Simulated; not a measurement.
All-electron atom: the astatine ion At2+ in [Hg] 6p2.75 7s0.25 (fractional occupations, a model configuration). Method: Dirac Kohn-Sham, PBE, spin-unpolarised, spherical densities, point nucleus; open shells fill j = l - 1/2 first; computed with a radial shooting solver on a logarithmic mesh with Libxc functionals.

Unscreened Slater integrals over Kohn-Sham orbitals (hartree). Large and small components are both included. Empty in this configuration: 6d3/2.

\begin{tabular}{lr}
integral & value \\ \hline
F0(7s1/2,7s1/2) & 0.20420 \\
F0(7s1/2,6p3/2) & 0.24375 \\
G1(7s1/2,6p3/2) & 0.033943 \\
F0(7s1/2,6p1/2) & 0.24797 \\
G1(7s1/2,6p1/2) & 0.023392 \\
F0(7s1/2,6s1/2) & 0.25292 \\
G0(7s1/2,6s1/2) & 0.013337 \\
F0(7s1/2,6d3/2) & 0.21999 \\
G2(7s1/2,6d3/2) & 0.090415 \\
F0(6p3/2,6p3/2) & 0.37091 \\
F2(6p3/2,6p3/2) & 0.20302 \\
F0(6p3/2,6p1/2) & 0.38972 \\
G2(6p3/2,6p1/2) & 0.20566 \\
F0(6p3/2,6s1/2) & 0.41134 \\
G1(6p3/2,6s1/2) & 0.24527 \\
F0(6p3/2,6d3/2) & 0.28624 \\
F2(6p3/2,6d3/2) & 0.13443 \\
G1(6p3/2,6d3/2) & 0.14465 \\
G3(6p3/2,6d3/2) & 0.090607 \\
F0(6p1/2,6p1/2) & 0.41312 \\
F0(6p1/2,6s1/2) & 0.44079 \\
G1(6p1/2,6s1/2) & 0.29787 \\
F0(6p1/2,6d3/2) & 0.29295 \\
G1(6p1/2,6d3/2) & 0.11639 \\
F0(6s1/2,6s1/2) & 0.47688 \\
F0(6s1/2,6d3/2) & 0.30012 \\
G2(6s1/2,6d3/2) & 0.061868 \\
F0(6d3/2,6d3/2) & 0.24587 \\
F2(6d3/2,6d3/2) & 0.13217 \\
\end{tabular}

Cost: the run behind this took 0.3 s of wall time on one thread (processor not recorded).
